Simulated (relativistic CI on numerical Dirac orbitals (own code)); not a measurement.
Level scheme of Fr⁵⁵⁺

These numbers are calculated, not measured: Dirac-Coulomb-Breit CI, separate exchange-only KLI orbitals for each configuration, model QED (radiative potential, 1s self-energy scaled to tabulated hydrogen-like ionisation energies), unscaled Slater integrals (own radial code, finite nucleus).

Configurations in the expansion (outside the closed core [Ar] 3d10): 4s2 4p2, 4s 4p3, 4s2 4p 4d, 4p4, 4s2 4d2, 4s2 4p 4f, 4s 4p2 4d, 4s2 4f2, 4s 4p2 4f, 4p2 4d2, 4s2 4d 4f, 4p3 4d, 4s 4p 4d2, 4p2 4f2, 4p3 4f, 4s 4p 4d 4f, 4s 4p 4f2, 4p2 4d 4f, 4s2 4d 5s, 4s2 4p 5s, 4s2 4f 5s, 4p3 5s, 4s2 4p 5p, 4s 4p 4d 5s, 4s2 4p 5d, 4s 4p2 5s, 4s 4p 4f 5s, 4p2 4d 5s, 4s2 4p 5f, 4s 4p2 5p, 4s2 4p 5g, 4p2 4f 5s, 4s 4p2 5d, 4s2 5s2, 4s 4p2 5f, 4s2 4p 6s. Levels of other configurations are missing.

| No. | Configuration | Term | J | E (10³ cm⁻¹) | % | Landé g |
| --- | --- | --- | --- | --- | --- | --- |
| 41 | 4s 4p2(3P)<2P> 4d | 3F | 2 | 6405.3 | 64 | 0.911 |
| 42 | 4s 4p2(3P)<4P> 4d | 3D | 3 | 6441.4 | 32 | 1.277 |
| 43 | 4s 4p2(1D)<2D> 4d | 3P | 1 | 6449.6 | 22 | 1.402 |
| 44 | 4s 4p2(1D)<2D> 4d | 3D | 2 | 6458.1 | 30 | 1.396 |
| 45 | 4s 4p2(3P)<2P> 4d | 3D | 1 | 6474.8 | 38 | 1.119 |
| 46 | 4s 4p2(1D)<2D> 4d | 3G | 3 | 6484.3 | 42 | 0.959 |
| 47 | 4s 4p2(3P)<4P> 4d | 5D | 4 | 6572.6 | 47 | 1.389 |
| 48 | 4s 4p2(1D)<2D> 4d | 3D | 1 | 6602.2 | 47 | 0.963 |
| 49 | 4s 4p2(1D)<2D> 4d | 3P | 0 | 6639.5 | 74 |  |
| 50 | 4s 4p2(3P)<2P> 4d | 3F | 2 | 6646.0 | 34 | 0.980 |
| 51 | 4s 4p3(2P°) | 3P° | 2 | 6650.1 | 50 | 1.445 |
| 52 | 4s 4p2(1D)<2D> 4d | 3G | 5 | 6682.5 | 60 | 1.271 |
| 53 | 4s 4p2(3P)<4P> 4d | 3P | 2 | 6691.4 | 37 | 1.376 |
| 54 | 4s 4p2(1S)<2S> 4f | 3F° | 2 | 6744.4 | 43 | 0.635 |
| 55 | 4s 4p2(1S)<2S> 4f | 3F° | 3 | 6752.2 | 29 | 1.067 |
| 56 | 4s 4p2(3P)<4P> 4d | 3F | 3 | 6752.4 | 42 | 1.251 |
| 57 | 4s 4p2(1D)<2D> 4d | 3D | 3 | 6801.6 | 60 | 1.297 |
| 58 | 4s 4p2(3P)<4P> 4d | 3P | 1 | 6802.6 | 40 | 1.159 |
| 59 | 4s 4p3(2P°) | 1P° | 1 | 6812.4 | 37 | 1.188 |
| 60 | 4s 4p2(1D)<2D> 4d | 1G | 4 | 6821.9 | 43 | 1.151 |
| 61 | 4s 4p2(1D)<2D> 4d | 1D | 2 | 6826.6 | 35 | 1.111 |
| 62 | 4s 4p2(1S)<2S> 4f | 3F° | 4 | 6871.4 | 37 | 1.259 |
| 63 | 4s 4p2(3P)<2P> 4d | 3D | 3 | 6877.6 | 41 | 1.233 |
| 64 | 4s 4p2(3P)<2P> 4d | 3F | 4 | 6891.9 | 53 | 1.166 |
| 65 | 4s 4p2(3P)<4P> 4d | 3D | 1 | 6899.5 | 40 | 0.902 |
| 66 | 4s 4p2(3P)<4P> 4f | 3G° | 3 | 6905.9 | 26 | 1.006 |
| 67 | 4s 4p2(1D)<2D> 4d | 3S | 1 | 6964.1 | 29 | 1.354 |
| 68 | 4s 4p2(3P)<4P> 4d | 3P | 0 | 6971.9 | 48 |  |
| 69 | 4s 4p2(1D)<2D> 4d | 3D | 2 | 6976.7 | 44 | 1.161 |
| 70 | 4s 4p2(1D)<2D> 4d | 1F | 3 | 6993.1 | 43 | 1.064 |
| 71 | 4s 4p2(3P)<2P> 4d | 3P | 2 | 7018.3 | 40 | 1.172 |
| 72 | 4s2 4d2 | 3F | 2 | 7112.5 | 64 | 0.793 |
| 73 | 4s2 4d2 | 3P | 0 | 7204.1 | 62 |  |
| 74 | 4s2 4d2 | 3F | 3 | 7428.4 | 67 | 1.056 |
| 75 | 4s2 4d2 | 1G | 4 | 7442.9 | 48 | 1.044 |
| 76 | 4s2 4d2 | 3P | 2 | 7480.0 | 33 | 1.093 |
| 77 | 4p3(2P°) 4d | 3D° | 2 | 7494.4 | 29 | 1.019 |
| 78 | 4s2 4d2 | 3P | 1 | 7515.1 | 91 | 1.496 |
| 79 | 4p3(2P°) 4d | 3P° | 0 | 7530.4 | 59 |  |
| 80 | 4s2 4p 4f | 3F | 3 | 7535.2 | 29 | 1.001 |
| 81 | 4p3(2P°) 4d | 3D° | 1 | 7560.4 | 32 | 1.103 |
| 82 | 4s2 4p 4f | 3D | 2 | 7564.3 | 40 | 0.988 |
| 83 | 4p3(2P°) 4d | 3F° | 3 | 7574.9 | 26 | 1.090 |
| 84 | 4s2 4p 4f | 3D | 1 | 7577.3 | 96 | 0.502 |
| 85 | 4s2 4p 4f | 3F | 4 | 7592.1 | 58 | 1.160 |

Energies count from the lowest computed level; ° marks odd parity. Percentages are summed over parent terms; the parents shown are those of the largest component, closed shells are left out there, and <> holds an intermediate term.

The mean weight of the leading LS term, summed over parents, in these 45 levels is 45 %, and that of the leading jj configuration (from the same eigenvectors) 90 %, so jj coupling describes them better and the LS labels are nominal.

At this charge energies of transitions that change n are usually good to better than 1 %, and those within a shell (Δn = 0) to a few per cent.

LS names give the leading component of a level, which can be under half, so a name can repeat, a term be missing and a line seem to break the LS rules.

Timing: the calculation behind this took 3 s of wall time on one thread (processor not recorded).
